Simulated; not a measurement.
Values are calculated unless marked as measured or tabulated.
Hf10+, 62 electrons, occupied as [Kr] 4d10 4f11 5s1 5p4 (not the ground configuration).

Level of theory: scalar-relativistic Kohn-Sham, PBEsol, spin-polarised, spherical densities, finite nucleus; open shells are filled with parallel spins first (spin-orbit coupling, left out, can overturn this in heavy ions); Fermi nuclear charge, rms radius 5.347 fm (a radial shooting solver on a logarithmic mesh with Libxc functionals).

Energy parts (eV):
total: -409240.38
kinetic: 448300.58
electron-nucleus: -997721.06
Hartree: 148235.18
exchange-correlation: -8055.09

Orbitals (lengths in bohr, moments of r in powers of bohr):
| orbital | occ. | eigenvalue (eV) | <r^2> | <r^4> | <1/r> |
|---|---|---|---|---|---|
| 1s up | 1 | -65435.29 | 0.0004954 | 6.630e-07 | 83.75 |
| 1s down | 1 | -65434.84 | 0.0004954 | 6.630e-07 | 83.75 |
| 2s up | 1 | -11353.52 | 0.007647 | 0.0001008 | 19.56 |
| 2s down | 1 | -11353.20 | 0.007647 | 0.0001008 | 19.56 |
| 2p up | 3 | -9996.362 | 0.006287 | 0.00007822 | 17.85 |
| 2p down | 3 | -9995.975 | 0.006287 | 0.00007821 | 17.85 |
| 3s up | 1 | -2739.471 | 0.04983 | 0.003739 | 7.234 |
| 3s down | 1 | -2737.318 | 0.04979 | 0.003732 | 7.237 |
| 3p up | 3 | -2333.855 | 0.05045 | 0.003992 | 6.709 |
| 3p down | 3 | -2331.671 | 0.05040 | 0.003984 | 6.712 |
| 3d up | 5 | -1852.599 | 0.04190 | 0.003097 | 6.347 |
| 3d down | 5 | -1850.856 | 0.04185 | 0.003088 | 6.351 |
| 4s up | 1 | -705.5965 | 0.2448 | 0.08668 | 3.086 |
| 4s down | 1 | -701.6146 | 0.2447 | 0.08657 | 3.085 |
| 4p up | 3 | -571.4504 | 0.2768 | 0.1136 | 2.818 |
| 4p down | 3 | -567.5015 | 0.2765 | 0.1132 | 2.817 |
| 4d up | 5 | -397.8743 | 0.3191 | 0.1618 | 2.517 |
| 4d down | 5 | -393.8253 | 0.3182 | 0.1606 | 2.518 |
| 4f up | 7 | -204.2596 | 0.4175 | 0.3445 | 2.092 |
| 4f down | 4 | -199.7811 | 0.4142 | 0.3397 | 2.098 |
| 5s up | 1 | -232.7067 | 1.159 | 1.871 | 1.320 |
| 5s down | 0 | -226.8830 | 1.166 | 1.902 | 1.319 |
| 5p up | 3 | -193.4774 | 1.409 | 2.783 | 1.181 |
| 5p down | 1 | -187.8499 | 1.429 | 2.880 | 1.174 |

The highest occupied level is 5p down at -187.85 eV. The configuration is held as typed, so some empty levels lie below it. The density falls to 0.001 e/bohr^3 at r = 2.34 bohr. Spin moment in Bohr magnetons: 6.

The run behind this took 0.32 s of wall time on one thread (processor not recorded).
